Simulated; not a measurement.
All-electron atom: the gallium ion Ga13+ in [Ne] 3s2 3p5 3d1 (not the ground configuration). All-electron calculation, scalar-relativistic Kohn-Sham, BLYP, spin-polarised, spherical densities, finite nucleus; open shells are filled with parallel spins first; Fermi nuclear charge, rms radius 3.9973 fm. Program: a radial shooting solver on a logarithmic mesh with Libxc functionals.

Unscreened Slater integrals over Kohn-Sham orbitals (cm^-1). They are taken over the spin-up orbitals.

integral,value
"F0(3d,3d)",368040
"F2(3d,3d)",186500
"F4(3d,3d)",119740
"F0(3d,3p)",351880
"F2(3d,3p)",172250
"G1(3d,3p)",196560
"G3(3d,3p)",127500
"F0(3d,3s)",350550
"G2(3d,3s)",150560
"F0(3d,2p)",476490
"F2(3d,2p)",124660
"G1(3d,2p)",106970
"G3(3d,2p)",61257
"F0(3p,3p)",342520
"F2(3p,3p)",173580
"F0(3p,3s)",341050
"G1(3p,3s)",225080
"F0(3p,2p)",457380
"F2(3p,2p)",105520
"G0(3p,2p)",42117
"G2(3p,2p)",45173
"F0(3s,3s)",340150
"F0(3s,2p)",448010
"G1(3s,2p)",42324
"F0(2p,2p)",1054800
"F2(2p,2p)",498710

Derived for the open shells (J is the average intra-shell exchange parameter used in DFT+U). 3p: J = F2/5 = 34720 cm^-1. 3d: Racah B = F2/49 - 5 F4/441 = 2448 cm^-1, C = 35 F4/441 = 9503 cm^-1, C/B = 3.88, F4/F2 = 0.642, J = (F2 + F4)/14 = 21870 cm^-1.

Cost: the calculation behind this took 0.21 s (wall time) on one thread (processor not recorded).
